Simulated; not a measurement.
Born–Oppenheimer molecular dynamics of H5NSSi2 (9 atoms, charge 0, multiplicity 1). It starts at the highest image of a converged band. Of that band: Neighbouring images differ by up to 1.6 eV, so the band resolves the path poorly. A vibrational analysis at the climbing image gives one clearly imaginary mode, 125i cm⁻¹: a first-order saddle point.

Method: RKS PBE-D4/def2-SVP.

```yaml
ensemble: NVE (velocity Verlet)
time_step: 0.5 fs
steps_asked: 200
starting_velocities_drawn_for: 100 K
seed: 12387
```

First frame:

```xyz
9
Properties=species:S:1:pos:R:3
N 0.052 1.407 -0.598
Si -0.267 0.180 0.424
Si 1.160 -1.699 0.143
S -1.708 -0.001 2.031
H 1.254 -0.340 -1.151
H -0.400 2.331 -0.602
H 2.000 -0.781 -1.066
H 0.216 -2.285 -0.917
H -2.308 1.188 1.736
```

(1) How far do the bonds stretch over the last three quarters of this one trajectory? (Pairs bonded in most of those frames.)

## Answers

(1) 
```tsv
bond	mean (Å)	spread (Å)	shortest	longest
N1–Si2	1.628	0.012	1.61	1.65
N1–H6	1.030	0.022	1.00	1.06
Si2–Si3	2.380	0.011	2.36	2.40
Si2–S4	2.175	0.022	2.14	2.20
Si3–H7	1.733	0.036	1.67	1.79
Si3–H8	1.536	0.006	1.53	1.55
S4–H9	1.364	0.016	1.34	1.39
H5–H7	0.875	0.014	0.85	0.90
```

Mean temperature of the second half: 52 K. The conserved energy stayed within 0.077 meV per atom of its start (net change 0.0093 meV per atom), so the integration is sound. The temperature averaged 0.52 of the 100 K drawn at the start: a run that starts near a minimum puts about half its kinetic energy into the potential. A run of 0.1 ps of so small a system gives no equilibrium averages. The orbitals stay closed-shell, which can raise the energy where a bond breaks towards radicals; this wasn't checked here.

Time of the run: 8 min on 2 threads of Arm Neoverse N1, with other jobs on the host, peak memory 0.13 GiB.
